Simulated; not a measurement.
Ideal-gas functions of Cl₂GeH₃N (`[NH2][GeH]([Cl])[Cl]`) at 500 K and 1 bar, from a frequency run at PBE0-D4/def2-TZVP.

Molar mass 160.55 g/mol, point group Cs (symmetry number 1), electronic degeneracy 1, moments of inertia 129.218, 242.559, 327.427 u Å². Harmonic wavenumbers (cm⁻¹, unscaled): 72, 137, 213, 227, 417, 442, 456, 712, 713, 734, 899, 1565, 2164, 3571, 3675.

Use S(trans) = R[1.5 ln M + 2.5 ln T − 1.1517]; rotational temperatures θ = 24.2544 K / I; S(rot) = R[ln(√π/σ · √(T³/θAθBθC)) + 1.5]; for each mode x = 1.438777 ν̃/T, S = R[x/(eˣ − 1) − ln(1 − e⁻ˣ)] and H = RT x/(eˣ − 1); 1 cm⁻¹ = 0.0119627 kJ/mol; R = 8.31446 J/(mol·K).

Question: By hand: the entropy, in J/(mol·K).

Answer: Translation 182.9. Rotation: θ = 0.1877, 0.1, 0.0741 K, giving 122.1. Vibration, mode by mode: 21.42, 16.11, 12.51, 12.00, 7.28, 6.85, 6.63, 3.67, 3.66, 3.49, 2.40, 0.51, 0.12, 0.00, 0.00, in all 96.7. Electronic 0.0. Sum 401.7 J/(mol·K).

Question: By hand: H − E and G − E in kJ/mol, counted from the electronic energy.

Answer: Zero-point energy ½ × 15997 × 0.0119627 = 95.7; thermal vibration 24.2; translation, rotation and pV give 4 RT = 16.6. H − E = 136.5 kJ/mol, and G − E = 136.5 − 500 × 401.7/1000 = -64.3 kJ/mol.

Vibration gives 24 % of the entropy, 37.5 J/(mol·K) of it from the modes under 150 cm⁻¹: soft modes count most, and the harmonic formula is weakest for them. The sum counts one conformer and one mirror image; others add a mixing term.

Wall times of runs on this molecule (7 atoms): PBE0-D4/def2-TZVP relaxation, 12 s; PBE0-D4/def2-TZVP vibrational analysis, 60 s. They ran on 4 threads of Intel Xeon Platinum 8375C. The hosts were shared with other jobs. The program was a development build.
